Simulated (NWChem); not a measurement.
System: AlH₅O; SMILES of its parts O.[AlH3]

```xyz
7

Al     0.0374    -0.7833     0.0247
H      1.2168    -1.2298    -0.9507
H      0.2747    -0.8985     1.6082
H     -1.4731    -0.8911    -0.5081
O      0.1179     1.2734    -0.0349
H      0.2658     1.6282     0.8583
H     -0.7313     1.6321    -0.3444
```
Atoms are numbered in this order, from 1.

All runs: NWChem. Pople sets run with spherical d functions. Coordinates come from a B3LYP/6-31G* (spherical d) optimisation. Atomic charges in e: unrestrained fits to the electrostatic potential beside Mulliken populations; buried atoms are poorly determined by the fit.

For level B3LYP/def2-SVP:

```
Item         Result
-----------  ------
Mulliken O5   -0.23
```

Q: How do the values read with level Hartree-Fock/6-31G* instead?

A: 
* **Mulliken O5**: -0.91
